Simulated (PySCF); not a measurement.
Molecule: SMILES C(C)[O][GeH2][C]#N, C3H7GeNO.

Geometry (Å), atoms numbered from 1 in this order:
```xyz
13

C     2.191   -0.262    0.024
C     0.867    0.440   -0.232
O    -0.146   -0.532   -0.441
Ge   -1.742   -0.612    0.226
C    -2.843    0.814   -0.474
N    -3.485    1.671   -0.879
H     2.984    0.472    0.136
H     2.127   -0.860    0.931
H     2.427   -0.921   -0.808
H     0.623    1.094    0.613
H     0.936    1.059   -1.134
H    -1.735   -0.431    1.726
H    -2.207   -1.931   -0.290
```

Frames of a GFN2-xTB Langevin trajectory at 400 K; GIAO PBE0/pcSseg-1 shieldings in PySCF, gas phase, non-relativistic; equivalent atoms averaged within each frame.

δ = σ(ref) − σ, references computed at the same level: 13C (σref 186.93), 1H (σref 31.72) vs TMS; 17O (σref 336.08) vs H2O; GeMe4 for 73Ge (σref 1330.96); 15N (σref 267.73) against NH3. The references are static minima.

Q: How do the shifts (ppm) fluctuate along the trajectory?

A: 
```tsv
time (fs)	C5	C2	C1	O3	Ge4	N6	H12/H13	H10/H11	H7/H8/H9
optimised geometry	122.3	67.7	21.3	26.6	-99	359.6	5.08	4.07	1.30
250	125.0	72.8	26.7	61.8	-116	380.1	6.65	5.64	1.66
425	114.8	67.2	21.4	61.4	-80	357.8	4.83	4.83	1.27
625	127.3	67.7	29.1	64.5	-88	368.1	6.04	4.41	2.21
800	124.4	68.6	16.4	34.4	-93	382.0	4.97	4.66	1.58
1000	121.3	65.2	14.3	53.7	-91	364.3	5.27	3.77	1.13
mean of frames	122.6	68.3	21.6	55.2	-93	370.5	5.55	4.66	1.57
standard deviation	4.9	2.8	6.4	12.3	13	10.4	0.77	0.68	0.42
```

5 frames give an uncertainty of the mean of about the standard deviation over 2.2 at best, since frames this close in time may not be independent; classical motion lacks zero-point vibration, and the reference would need the same averaging.

Time and hardware: 6 timed runs behind this (PBE0/pcSseg-1 NMR shielding; inputs of 13 atoms) needed 15 to 22 s of wall time each (median 16 s), on one thread of Intel Xeon Platinum 8488C (where recorded). Some hosts were shared with other jobs.
